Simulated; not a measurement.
Cartesian coordinates (Å):
```xyz
7

C     -0.9408     0.1801     0.2195
S      0.1047    -0.9295    -0.7878
C      1.6289    -0.3732    -0.3261
N      2.6871    -0.0139    -0.0294
H     -0.7713     1.2155    -0.0626
H     -0.7430     0.0262     1.2767
H     -1.9657    -0.1052    -0.0121
```
Charge +1, spin multiplicity 2.

Level of theory: frozen-core CCSD(T)/cc-pVTZ // B3LYP-D3(BJ)/def2-TZVP. The geometry is that of the parent before the electron was removed. The Hartree–Fock reference is unrestricted and markedly spin-contaminated for a doublet (⟨S²⟩ = 0.99); all the energies and the T1 diagnostic rest on it.

```yaml
HF energy: -529.17634 Ha
MP2 correlation energy: -0.62441 Ha
```

Task: Estimate the CCSD correlation energy, the (T) correction, the total energy and the T1 diagnostic.

Result: 
- CCSD correlation energy: -0.67363 Ha
- (T) correction: -0.03471 Ha
- CCSD(T) total energy: -529.88467 Ha
- T1 diagnostic: 0.037
